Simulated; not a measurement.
Reactions of `CO[SiH2]CS`.

Computed with an electronic-structure code on PBE0-D4/def2-TZVP structures; ΔE is electronic, products minus reactants. CCSD(T)/CBS is the MP2 limit (def2-TZVPP, def2-QZVPP) plus CCSD(T) − MP2 in def2-TZVPP, frozen cores. This one scheme is used for every species. Functionals use def2-TZVPP. For Mg outer-core shells are correlated without core-valence functions, which leaves a few kJ/mol of doubt a bond. Each species was taken in one conformer, which may not be the lowest.

```tsv
reaction	CCSD(T)/CBS(def2) (kJ/mol)
`CO[SiH2]CS` + `CSS` → `SC[SiH2]SS` + `COC`	?
`CO[SiH2]CS` + `C[CH2][Mg][CH2]C` → `CC[SiH2]CS` + `C[CH2][Mg][O]C`	-57
`CO[SiH2]CS` + `CCO` → `CCO[SiH2]OC` + CH₃SH	-111
`CO[SiH2]CS` + `[SiH3]S` → `CO[SiH2]S[SiH3]` + CH₃SH	-74
`CO[SiH2]CS` + SiH₄ → `CO[SiH2]C[SiH3]` + H₂S	-60
`CO[SiH2]CS` + H₂O → `O[SiH2]CS` + CH₃OH	?
`CO[SiH2]CS` + CH₃NH₂ → `CN[SiH2]OC` + CH₃SH	-64
```

Question: Fill in the missing values. (An estimate is asked.)

Answer: Computed: `CO[SiH2]CS` + `CSS` → `SC[SiH2]SS` + `COC`: +82.1 kJ/mol; `CO[SiH2]CS` + H₂O → `O[SiH2]CS` + CH₃OH: +2.1 kJ/mol.

Largest T1 diagnostic: 0.012, for `CO[SiH2]S[SiH3]`.

Wall times of runs on species here: PBE0-D4/def2-TZVP vibrational analysis (16 runs), 0.8 s to 3.7 min each. They ran on 2 to 4 threads of various AMD EPYC, Arm Neoverse and Intel Xeon processors (where recorded), plus one NVIDIA H100 GPU for 2 of the runs. Some shared hosts and GPUs; development build.
